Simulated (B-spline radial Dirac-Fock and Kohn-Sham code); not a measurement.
# Core and valence levels of Ra⁵²⁺

System: Ra⁵²⁺, configuration [Ar] 3d10 4s2 4p6; nuclear rms radius 5.7211 fm (A = 226).

These are calculated numbers from an atomic code on a B-spline grid; the model is Dirac-Fock energy differences between relaxed states, corrected for Breit and QED terms. Correlation and solid-state effects are left out. Energies are counted from the vacuum level.

All terms are in eV, carry their sign (relaxation lowers the binding energy) and add up to the binding energy; ⟨r⟩ is the mean radius of the orbital in the initial state.

```
  subshell  −ε (Koopmans)  relaxation    Breit  self-energy  vacuum polarisation  binding energy  ⟨r⟩ (bohr)
    K (1s)       107442.9      -63.24  -414.54      -285.71                66.96        106746.4       0.015
   L1 (2s)        22175.3      -24.78   -51.43       -45.42                10.18         22063.8       0.060
L2 (2p1/2)        21430.3      -29.82   -83.32        -3.03                 0.99         21315.1       0.049
L3 (2p3/2)        18346.0      -25.02   -46.51        -4.05                -0.32         18270.1       0.059
   M1 (3s)         7558.1       -5.63   -11.09       -10.98                 2.43          7532.8       0.155
M2 (3p1/2)         7229.6       -6.52   -17.88        -1.01                 0.26          7204.4       0.146
M3 (3p3/2)         6494.6       -5.25    -9.65        -1.11                -0.10          6478.5       0.162
M4 (3d3/2)         5980.6       -7.14    -8.22         0.72                -0.11          5965.8       0.140
M5 (3d5/2)         5828.3       -6.59    -5.61         0.33                -0.11          5816.3       0.145
   N1 (4s)         3558.0       -0.72    -3.62        -3.58                 0.79          3550.9       0.312
N2 (4p1/2)         3401.0       -0.84    -5.68        -0.32                 0.09          3394.2       0.307
N3 (4p3/2)         3159.9       -0.67    -3.05        -0.36                -0.03          3155.7       0.331
```

For the deepest level, K (1s), the Breit terms make up -0.388 % of the binding energy, QED -0.205 % and orbital relaxation -0.059 %.

Spin-orbit splittings: 2p 3045.0 eV, 3p 725.9 eV, 3d 149.5 eV, 4p 238.5 eV.

Going to the tabulated ground configuration of the next ion removes an electron from N3 (4p3/2), computed at 3155.7 eV. NIST lists 3155 ± 4 eV as the ionisation energy of this species (theoretical), -0.74 eV from the computed value, within the stated uncertainty.
